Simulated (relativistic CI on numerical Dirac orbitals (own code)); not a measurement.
## One change at a time: Mc⁶⁸⁺

Base calculation: Dirac-Coulomb-Breit CI, KLI orbitals optimised for each configuration, model QED, unscaled Slater integrals.

Configurations in the expansion (outside the closed core [Ar] 3d10): 4s2 4p6 4d10 4f, 4s2 4p6 4d9 4f2, 4s2 4p5 4d10 4f2, 4s2 4p6 4d10 5s, 4s2 4p4 4d10 4f3, 4s2 4p6 4d10 5p, 4s2 4p6 4d9 4f 5s, 4s 4p6 4d10 4f2, 4s2 4p6 4d8 4f2 5s, 4s2 4p6 4d10 5d, 4s2 4p6 4d9 5s2, 4s2 4p6 4d9 4f 5p, 4s2 4p6 4d10 5f, 4s2 4p6 4d9 5s 5p, 4s2 4p6 4d8 4f 5s2, 4s2 4p6 4d10 5g. Levels of other configurations are missing.

The lowest level and the first level of each name with at least 55 % of one term (blank where a level has no safe partner in the second run):

| Level | Base (eV) | Shift (eV) |
| --- | --- | --- |
| 4s2 4p6 4d10 4f 2F°_5/2 | 0.000 | 0.000 |
| 4s2 4p6 4d10 4f 2F°_7/2 | 53.845 | -0.001 |
| 4s2 4p6 4d9 4f2 4F_3/2 | 400.985 | +2.020 |
| 4s2 4p6 4d9 4f2 4K_15/2 | 455.883 | +1.452 |
| 4s2 4p6 4d9 4f2 2L_17/2 | 464.127 | +0.604 |
| 4s2 4p6 4d9 4f2 2K_15/2 | 479.995 | -0.819 |
| 4s2 4p6 4d9 4f2 2I_13/2 | 482.160 | -1.013 |
| 4s2 4p6 4d9 4f2 4K_17/2 | 509.235 | +1.282 |
| 4s2 4p6 4d9 4f2 4I_15/2 | 519.663 | +0.218 |

At this charge energies of transitions that change n are usually good to better than 1 %, and those within a shell (Δn = 0) to a few per cent.

One thing was changed in a second run, which moved the levels as shown. Which?
A. QED terms removed
B. configuration mixing switched off
C. non-relativistic limit
D. valence Slater integrals scaled by 0.9
E. Breit term removed

D. Valence Slater integrals scaled by 0.9. Scaling acts on the splittings between terms and on the mixing, and leaves the fine structure of pure LS terms nearly alone; in jj coupling it moves the levels of one term differently.

LS names give the leading component of a level, which can be under half, so a name can repeat, a term be missing and a line seem to break the LS rules.

Run times: two timed runs behind this took 2.6 s of wall time each, on one thread (processor not recorded).
